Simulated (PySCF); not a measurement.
**AtI: frontier orbitals**

PBE0 at R = 2.764 Å; PySCF, scalar-relativistic core potentials, basis sets At cc-pVTZ-PP with ECP60, I cc-pVTZ-PP with ECP28. State: ¹Σ⁺ (singlet), closed shell. Only the outer orbitals are listed, counted within each symmetry, core potentials removing the inner ones.

| orbital | occ. | ε (eV) | on At (%) | main shells (%) |
| --- | --- | --- | --- | --- |
| 7σ | 2 | -21.98 | 83 | 82 At s, 15 I s |
| 8σ | 2 | -19.14 | 18 | 82 I s, 16 At s |
| 9σ | 2 | -10.33 | 46 | 51 I p, 44 At p |
| 5π | 2 | -8.80 | 44 | 56 I p, 43 At p |
| 5π | 2 | -8.80 | 44 | 56 I p, 43 At p |
| 6π | 2 | -7.16 | 57 | 56 At p, 43 I p |
| 6π | 2 | -7.16 | 57 | 56 At p, 43 I p |
| 10σ | 0 | -3.71 | 54 | 52 At p, 45 I p |
| 11σ | 0 | 2.61 | 62 | 56 At s, 35 I s |
| 7π | 0 | 4.42 | 54 | 53 At d, 45 I d |

Which are the highest filled and the lowest empty level, where do they sit, and how wide is the gap?

Highest filled 6π at -7.16 eV (in %: 56 At p, 43 I p); lowest empty 10σ at -3.71 eV (in %: 52 At p, 45 I p); the gap at PBE0 is 3.45 eV.

* bond order (Mayer): 1.11
* ⟨S²⟩: 0.000
* charge on At (Mulliken, basis-dependent): 0.05
* charge on At (Löwdin, basis-dependent): 0.03
* dipole moment (positive dipole means At(−)I(+)): -0.64 D
* polarisability along the bond: 98.0 bohr³
* polarisability across the bond: 50.5 bohr³

Spin–orbit coupling is left out, which matters for elements this heavy, above all for dissociation energies.
